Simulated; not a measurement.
# Nudged elastic band run: BH7NOP

Input file:

```yaml
crystal:
  periodic: [false, false, false]
  atoms:
    - { symbol: B, position_ang: [0.497989, -0.576685, -0.496026] }
    - { symbol: H, position_ang: [0.570674, -0.909402, 0.669711] }
    - { symbol: "N", position_ang: [1.268324, -1.267429, -1.457243] }
    - { symbol: H, position_ang: [1.878759, -2.042059, -1.220434] }
    - { symbol: H, position_ang: [1.240013, -1.04179, -2.449812] }
    - { symbol: O, position_ang: [-0.317878, 0.458301, -0.915119] }
    - { symbol: H, position_ang: [-0.795805, 0.84247, -0.149734] }
    - { symbol: P, position_ang: [-0.496053, 2.528471, 1.64878] }
    - { symbol: H, position_ang: [-0.935722, 3.253776, 2.804328] }
    - { symbol: H, position_ang: [0.030408, 3.690857, 0.99795] }
    - { symbol: H, position_ang: [0.762592, 2.170889, 2.230701] }
basis:
  gaussian: { orbitals: "6-31G*" }
hamiltonian:
  xc: pbe
  dispersion: d4
neb:
  order_check: false
  images: 7
  f_tol: 0.05
  max_iterations: 60
  final_atoms:
    - { symbol: B, position_ang: [-0.19982277, 0.90247063, -0.2724931] }
    - { symbol: H, position_ang: [1.31794446, -1.18515985, 1.79112942] }
    - { symbol: "N", position_ang: [1.00343382, 0.18953858, -0.51940414] }
    - { symbol: H, position_ang: [1.06286061, -0.66993963, -1.0646757] }
    - { symbol: H, position_ang: [1.90412877, 0.50078814, -0.16624969] }
    - { symbol: O, position_ang: [-1.43050514, 0.52075651, -0.77249213] }
    - { symbol: H, position_ang: [-1.3718526, -0.29102603, -1.31595083] }
    - { symbol: P, position_ang: [-0.22030948, 2.43407486, 0.94709943] }
    - { symbol: H, position_ang: [1.05480517, 2.9714131, 0.55933691] }
    - { symbol: H, position_ang: [-0.96133588, 3.30331149, 0.07926945] }
    - { symbol: H, position_ang: [1.54395404, -1.56882879, 2.39753238] }
  initial_path:
    images:
      - { positions_ang: [[0.497989, -0.576685, -0.496026], [0.570674, -0.909402, 0.669711], [1.268324, -1.267429, -1.457243], [1.878759, -2.042059, -1.220434], [1.240013, -1.04179, -2.449812], [-0.317878, 0.458301, -0.915119], [-0.795805, 0.84247, -0.149734], [-0.496053, 2.528471, 1.64878], [-0.935722, 3.253776, 2.804328], [0.030408, 3.690857, 0.99795], [0.762592, 2.170889, 2.230701]] }
      - { positions_ang: [[0.36599495, -0.4280192, -0.37349442], [0.41848701, -0.67998974, 0.88579533], [1.27994307, -0.96105667, -1.2864929], [1.84353936, -1.77646675, -1.17276429], [1.38286504, -0.56763434, -2.09840331], [-0.54989496, 0.3640747, -0.86556628], [-1.04610284, 0.44660113, -0.24142342], [-0.33043395, 2.4216542, 1.41288987], [-0.52148271, 2.96674607, 2.60632228], [0.27728857, 3.47397584, 0.70541858], [0.58309748, 1.84751374, 2.09082055]] }
      - { positions_ang: [[0.2340009, -0.27935339, -0.25096285], [0.26630003, -0.45057748, 1.10187967], [1.29156213, -0.65468433, -1.11574279], [1.80831971, -1.5108745, -1.12509458], [1.52571708, -0.09347867, -1.74699461], [-0.78191193, 0.2698484, -0.81601356], [-1.29640068, 0.05073227, -0.33311285], [-0.16481491, 2.31483741, 1.17699974], [-0.10724343, 2.67971613, 2.40831656], [0.52416914, 3.25709468, 0.41288716], [0.40360296, 1.52413849, 1.95094011]] }
      - { positions_ang: [[0.10200684, -0.13068759, -0.12843127], [0.11411304, -0.22116522, 1.317964], [1.3031812, -0.348312, -0.94499269], [1.77310007, -1.24528225, -1.07742487], [1.66856911, 0.38067699, -1.39558592], [-1.01392889, 0.1756221, -0.76646084], [-1.54669852, -0.3451366, -0.42480227], [0.00080414, 2.20802061, 0.94110961], [0.30699586, 2.3926862, 2.21031084], [0.77104971, 3.04021352, 0.12035575], [0.22410844, 1.20076323, 1.81105966]] }
      - { positions_ang: [[-0.02998721, 0.01797821, -0.00589969], [-0.03807395, 0.00824704, 1.53404833], [1.31480026, -0.04193966, -0.77424259], [1.73788043, -0.97969001, -1.02975515], [1.81142115, 0.85483266, -1.04417722], [-1.24594586, 0.0813958, -0.71690812], [-1.79699636, -0.74100546, -0.5164917], [0.16642319, 2.10120382, 0.70521948], [0.72123515, 2.10565627, 2.01230512], [1.01793028, 2.82333236, -0.17217567], [0.04461392, 0.87738797, 1.67117922]] }
      - { positions_ang: [[-0.0724461, 0.23910132, -0.07254804], [0.30093065, -0.29010468, 1.5983186], [1.23695865, 0.0159299, -0.71053298], [1.56912547, -0.90225241, -1.03848529], [1.83459806, 0.76632153, -0.82469534], [-1.29208568, 0.19123597, -0.73080412], [-1.69071042, -0.62851061, -0.71635648], [0.06974002, 2.18442158, 0.76568946], [0.80462765, 2.32209548, 1.64906307], [0.52311374, 2.94332714, -0.10931439], [0.41944895, 0.26583378, 1.85276751]] }
      - { positions_ang: [[-0.11490499, 0.46022442, -0.13919639], [0.63993525, -0.58845641, 1.66258888], [1.15911704, 0.07379946, -0.64682336], [1.40037052, -0.82481482, -1.04721543], [1.85777496, 0.6778104, -0.60521346], [-1.3382255, 0.30107615, -0.74470012], [-1.58442448, -0.51601575, -0.91622126], [-0.02694315, 2.26763934, 0.82615945], [0.88802016, 2.53853468, 1.28582101], [0.0282972, 3.06332193, -0.04645311], [0.79428398, -0.34572041, 2.0343558]] }
      - { positions_ang: [[-0.15736388, 0.68134753, -0.20584475], [0.97893986, -0.88680813, 1.72685915], [1.08127543, 0.13166902, -0.58311375], [1.23161557, -0.74737723, -1.05594556], [1.88095187, 0.58929927, -0.38573157], [-1.38436532, 0.41091633, -0.75859612], [-1.47813854, -0.40352089, -1.11608605], [-0.12362631, 2.3508571, 0.88662944], [0.97141266, 2.75497389, 0.92257896], [-0.46651934, 3.18331671, 0.01640817], [1.16911901, -0.9572746, 2.21594409]] }
      - { positions_ang: [[-0.19982277, 0.90247063, -0.2724931], [1.31794446, -1.18515985, 1.79112942], [1.00343382, 0.18953858, -0.51940414], [1.06286061, -0.66993963, -1.0646757], [1.90412877, 0.50078814, -0.16624969], [-1.43050514, 0.52075651, -0.77249213], [-1.3718526, -0.29102603, -1.31595083], [-0.22030948, 2.43407486, 0.94709943], [1.05480517, 2.9714131, 0.55933691], [-0.96133588, 3.30331149, 0.07926945], [1.54395404, -1.56882879, 2.39753238]] }
```

Launched with:

```bash
$ dft run input.yaml --threads 1 --pin off --max-ram 2048MiB --backend cpu --events-out ev --progress --plain --runs-dir out
```

Output, in part (warnings, iteration lines):

```
NEB end point (image 0): max|allowed force component| = 2.819e-2 eV/Å (the criterion of neb.relax_end_points is 1.000e-2)
NEB end point (image 8): max|allowed force component| = 2.363e-2 eV/Å (the criterion of neb.relax_end_points is 1.000e-2)
NEB iter   1: max|band force component| = 2.306e1 eV/Å  barrier→ = 8.7531 eV  barrier← = 8.4789 eV  Δτ_max = 0.2000 Å  (243 SCF iters)
NEB iter   2: max|band force component| = 6.910e0 eV/Å  barrier→ = 3.7282 eV  barrier← = 3.4541 eV  Δτ_max = 0.2000 Å  (237 SCF iters)
NEB iter   3: max|band force component| = 3.540e0 eV/Å  barrier→ = 2.8854 eV  barrier← = 2.6113 eV  Δτ_max = 0.2000 Å  (227 SCF iters)
NEB iter   4: max|band force component| = 1.181e0 eV/Å  barrier→ = 2.6831 eV  barrier← = 2.4089 eV  Δτ_max = 0.1990 Å  (195 SCF iters)
NEB iter   5: max|band force component| = 6.924e-1 eV/Å  barrier→ = 2.5607 eV  barrier← = 2.2865 eV  Δτ_max = 0.2000 Å  (191 SCF iters)
NEB iter   6: max|band force component| = 1.895e0 eV/Å  barrier→ = 2.4905 eV  barrier← = 2.2163 eV  Δτ_max = 0.1005 Å  (197 SCF iters)
NEB iter   7: max|band force component| = 5.467e-1 eV/Å  barrier→ = 2.4235 eV  barrier← = 2.1494 eV  Δτ_max = 0.1986 Å  (195 SCF iters)
NEB iter   8: max|band force component| = 6.157e-1 eV/Å  barrier→ = 2.3108 eV  barrier← = 2.0366 eV  Δτ_max = 0.1000 Å  (197 SCF iters)
NEB iter   9: max|band force component| = 7.500e-1 eV/Å  barrier→ = 2.1554 eV  barrier← = 1.8812 eV  Δτ_max = 0.0500 Å  (196 SCF iters)
NEB iter  10: max|band force component| = 8.130e-1 eV/Å  barrier→ = 2.0361 eV  barrier← = 1.7620 eV  Δτ_max = 0.0251 Å  (194 SCF iters)
NEB iter  11: max|band force component| = 7.298e-1 eV/Å  barrier→ = 1.9900 eV  barrier← = 1.7158 eV  Δτ_max = 0.0501 Å  (201 SCF iters)
NEB iter  12: max|band force component| = 6.230e-1 eV/Å  barrier→ = 1.9310 eV  barrier← = 1.6568 eV  Δτ_max = 0.1001 Å  (197 SCF iters)
NEB iter  13: max|band force component| = 8.028e-1 eV/Å  barrier→ = 1.7753 eV  barrier← = 1.5011 eV  Δτ_max = 0.1001 Å  (193 SCF iters)
NEB iter  14: max|band force component| = 8.344e-1 eV/Å  barrier→ = 1.5739 eV  barrier← = 1.2998 eV  Δτ_max = 0.2000 Å  (198 SCF iters)
NEB iter  15: max|band force component| = 1.197e0 eV/Å  barrier→ = 1.1040 eV  barrier← = 0.8299 eV  Δτ_max = 0.1005 Å  (202 SCF iters)
NEB iter  16: max|band force component| = 8.481e-1 eV/Å  barrier→ = 0.9396 eV  barrier← = 0.6654 eV  CI = image 4  Δτ_max = 0.2000 Å  (195 SCF iters)
NEB iter  17: max|band force component| = 8.859e-1 eV/Å  barrier→ = 1.1570 eV  barrier← = 0.8828 eV  CI = image 4  Δτ_max = 0.2000 Å  (191 SCF iters)
NEB iter  18: max|band force component| = 1.158e0 eV/Å  barrier→ = 0.9570 eV  barrier← = 0.6828 eV  CI = image 4  Δτ_max = 0.1012 Å  (196 SCF iters)
NEB iter  19: max|band force component| = 1.372e0 eV/Å  barrier→ = 0.9587 eV  barrier← = 0.6845 eV  CI = image 3  Δτ_max = 0.1964 Å  (198 SCF iters)
NEB iter  20: max|band force component| = 8.623e-1 eV/Å  barrier→ = 1.0927 eV  barrier← = 0.8186 eV  CI = image 3  Δτ_max = 0.2000 Å  (197 SCF iters)
NEB iter  21: max|band force component| = 1.168e0 eV/Å  barrier→ = 1.3375 eV  barrier← = 1.0633 eV  CI = image 3  Δτ_max = 0.1977 Å  (195 SCF iters)
NEB iter  22: max|band force component| = 1.511e0 eV/Å  barrier→ = 1.5521 eV  barrier← = 1.2779 eV  CI = image 3  Δτ_max = 0.1986 Å  (194 SCF iters)
NEB iter  23: max|band force component| = 1.869e0 eV/Å  barrier→ = 2.0104 eV  barrier← = 1.7362 eV  CI = image 3  Δτ_max = 0.1982 Å  (202 SCF iters)
NEB iter  24: max|band force component| = 1.728e0 eV/Å  barrier→ = 2.1388 eV  barrier← = 1.8646 eV  CI = image 3  Δτ_max = 0.1973 Å  (201 SCF iters)
NEB iter  25: max|band force component| = 1.733e0 eV/Å  barrier→ = 2.2582 eV  barrier← = 1.9840 eV  CI = image 3  Δτ_max = 0.1961 Å  (196 SCF iters)
NEB iter  26: max|band force component| = 1.930e0 eV/Å  barrier→ = 2.2272 eV  barrier← = 1.9531 eV  CI = image 3  Δτ_max = 0.1983 Å  (195 SCF iters)
NEB iter  27: max|band force component| = 2.224e0 eV/Å  barrier→ = 2.0125 eV  barrier← = 1.7383 eV  CI = image 3  Δτ_max = 0.1989 Å  (202 SCF iters)
NEB iter  28: max|band force component| = 2.371e0 eV/Å  barrier→ = 1.7534 eV  barrier← = 1.4792 eV  CI = image 3  Δτ_max = 0.1994 Å  (201 SCF iters)
NEB iter  29: max|band force component| = 2.479e0 eV/Å  barrier→ = 1.5923 eV  barrier← = 1.3181 eV  CI = image 3  Δτ_max = 0.2000 Å  (192 SCF iters)
NEB iter  30: max|band force component| = 2.847e0 eV/Å  barrier→ = 1.3393 eV  barrier← = 1.0652 eV  CI = image 3  Δτ_max = 0.1960 Å  (191 SCF iters)
NEB iter  31: max|band force component| = 2.798e0 eV/Å  barrier→ = 1.1451 eV  barrier← = 0.8709 eV  CI = image 3  Δτ_max = 0.2000 Å  (189 SCF iters)
NEB iter  32: max|band force component| = 2.585e0 eV/Å  barrier→ = 1.2786 eV  barrier← = 1.0044 eV  CI = image 3  Δτ_max = 0.1963 Å  (196 SCF iters)
NEB iter  33: max|band force component| = 2.611e0 eV/Å  barrier→ = 1.2308 eV  barrier← = 0.9566 eV  CI = image 4  Δτ_max = 0.2000 Å  (194 SCF iters)
NEB iter  34: max|band force component| = 2.141e0 eV/Å  barrier→ = 0.8787 eV  barrier← = 0.6045 eV  CI = image 4  Δτ_max = 0.1935 Å  (193 SCF iters)
NEB iter  35: max|band force component| = 1.323e0 eV/Å  barrier→ = 0.6302 eV  barrier← = 0.3560 eV  CI = image 4  Δτ_max = 0.2000 Å  (194 SCF iters)
NEB iter  36: max|band force component| = 7.997e-1 eV/Å  barrier→ = 0.4995 eV  barrier← = 0.2253 eV  CI = image 4  Δτ_max = 0.1961 Å  (199 SCF iters)
NEB iter  37: max|band force component| = 1.849e0 eV/Å  barrier→ = 0.3915 eV  barrier← = 0.1173 eV  CI = image 3  Δτ_max = 0.2000 Å  (194 SCF iters)
NEB iter  38: max|band force component| = 3.798e0 eV/Å  barrier→ = 1.3824 eV  barrier← = 1.1082 eV  CI = image 4  Δτ_max = 0.1031 Å  (197 SCF iters)
NEB iter  39: max|band force component| = 3.333e0 eV/Å  barrier→ = 0.8992 eV  barrier← = 0.6250 eV  CI = image 4  Δτ_max = 0.2000 Å  (196 SCF iters)
NEB iter  40: max|band force component| = 3.243e0 eV/Å  barrier→ = 0.6241 eV  barrier← = 0.3499 eV  CI = image 3  Δτ_max = 0.2000 Å  (195 SCF iters)
NEB iter  41: max|band force component| = 2.235e0 eV/Å  barrier→ = 0.5799 eV  barrier← = 0.3057 eV  CI = image 4  Δτ_max = 0.2000 Å  (195 SCF iters)
NEB iter  42: max|band force component| = 2.247e0 eV/Å  barrier→ = 0.5133 eV  barrier← = 0.2391 eV  CI = image 4  Δτ_max = 0.2000 Å  (193 SCF iters)
NEB iter  43: max|band force component| = 1.647e0 eV/Å  barrier→ = 0.4162 eV  barrier← = 0.1420 eV  CI = image 3  Δτ_max = 0.2000 Å  (195 SCF iters)
NEB iter  44: max|band force component| = 1.141e0 eV/Å  barrier→ = 0.5705 eV  barrier← = 0.2963 eV  CI = image 4  Δτ_max = 0.1988 Å  (198 SCF iters)
NEB iter  45: max|band force component| = 1.066e0 eV/Å  barrier→ = 0.4431 eV  barrier← = 0.1689 eV  CI = image 4  Δτ_max = 0.1998 Å  (193 SCF iters)
NEB iter  46: max|band force component| = 1.732e0 eV/Å  barrier→ = 0.5227 eV  barrier← = 0.2486 eV  CI = image 3  Δτ_max = 0.2000 Å  (192 SCF iters)
NEB iter  47: max|band force component| = 1.280e0 eV/Å  barrier→ = 0.5697 eV  barrier← = 0.2955 eV  CI = image 4  Δτ_max = 0.1997 Å  (201 SCF iters)
NEB iter  48: max|band force component| = 8.895e-1 eV/Å  barrier→ = 0.4108 eV  barrier← = 0.1366 eV  CI = image 4  Δτ_max = 0.2000 Å  (193 SCF iters)
NEB iter  49: max|band force component| = 1.630e0 eV/Å  barrier→ = 0.6268 eV  barrier← = 0.3526 eV  CI = image 3  Δτ_max = 0.2000 Å  (194 SCF iters)
NEB iter  50: max|band force component| = 1.639e0 eV/Å  barrier→ = 0.5593 eV  barrier← = 0.2851 eV  CI = image 3  Δτ_max = 0.2000 Å  (201 SCF iters)
NEB iter  51: max|band force component| = 1.250e0 eV/Å  barrier→ = 0.6868 eV  barrier← = 0.4126 eV  CI = image 4  Δτ_max = 0.2000 Å  (194 SCF iters)
NEB iter  52: max|band force component| = 9.695e-1 eV/Å  barrier→ = 0.6275 eV  barrier← = 0.3533 eV  CI = image 4  Δτ_max = 0.2000 Å  (195 SCF iters)
NEB iter  53: max|band force component| = 9.414e-1 eV/Å  barrier→ = 0.4635 eV  barrier← = 0.1893 eV  CI = image 4  Δτ_max = 0.2000 Å  (187 SCF iters)
NEB iter  54: max|band force component| = 1.681e0 eV/Å  barrier→ = 0.7608 eV  barrier← = 0.4866 eV  CI = image 3  Δτ_max = 0.2000 Å  (191 SCF iters)
NEB iter  55: max|band force component| = 1.210e0 eV/Å  barrier→ = 0.6308 eV  barrier← = 0.3566 eV  CI = image 3  Δτ_max = 0.2000 Å  (201 SCF iters)
NEB iter  56: max|band force component| = 1.179e0 eV/Å  barrier→ = 0.7305 eV  barrier← = 0.4563 eV  CI = image 4  Δτ_max = 0.2000 Å  (190 SCF iters)
NEB iter  57: max|band force component| = 6.439e-1 eV/Å  barrier→ = 0.5117 eV  barrier← = 0.2375 eV  CI = image 4  Δτ_max = 0.1994 Å  (204 SCF iters)
NEB iter  58: max|band force component| = 1.156e0 eV/Å  barrier→ = 0.5707 eV  barrier← = 0.2965 eV  CI = image 3  Δτ_max = 0.2000 Å  (189 SCF iters)
NEB iter  59: max|band force component| = 7.174e-1 eV/Å  barrier→ = 0.5710 eV  barrier← = 0.2968 eV  CI = image 4  Δτ_max = 0.1976 Å  (193 SCF iters)
NEB iter  60: max|band force component| = 1.426e0 eV/Å  barrier→ = 0.5090 eV  barrier← = 0.2348 eV  CI = image 3  Δτ_max = 0.1004 Å  (198 SCF iters)
Error: NEB band did not converge after 60 iterations: max|band force component| = 1.43e0 eV/Å (threshold 5.0e-2); raise `neb.max_iterations` in a new run, which can start from the last band evaluated (`neb.initial_path`, with `crystal.atoms` and `neb.final_atoms` set to its first and last images), …
```

The run ended unconverged. The band didn't meet its force threshold, so its energies are provisional: the largest band force was still 1.43 eV/Å, and over the last iterations the top moved between 0.51 and 0.57 eV. Neighbouring images lie up to 2.6 Å apart, so the band is torn or far too coarse. The orbitals stay closed-shell, which can raise the energy where a bond breaks towards radicals; this wasn't checked here.

Final band (atoms are numbered from 1 in the order of the input):

```csv
image,path coordinate (Å),energy (eV),B1–H2 (Å),P8–H11 (Å),B1–P8 (Å)
0,0.00,0.00,1.21,1.43,3.90
1,2.61,0.09,1.21,1.44,3.68
2,5.21,0.10,1.21,1.44,3.54
3,7.82,0.51,1.22,1.46,2.73
4,10.43,0.47,2.33,3.43,1.96
5,12.67,0.29,3.51,3.78,1.96
6,14.92,0.30,3.21,4.42,1.96
7,17.16,0.34,3.34,4.07,1.97
8,19.41,0.27,3.30,4.61,1.96
```

Run time: 14 min on 1 thread of Arm Neoverse V2, with other jobs on the host, peak memory 0.13 GiB.
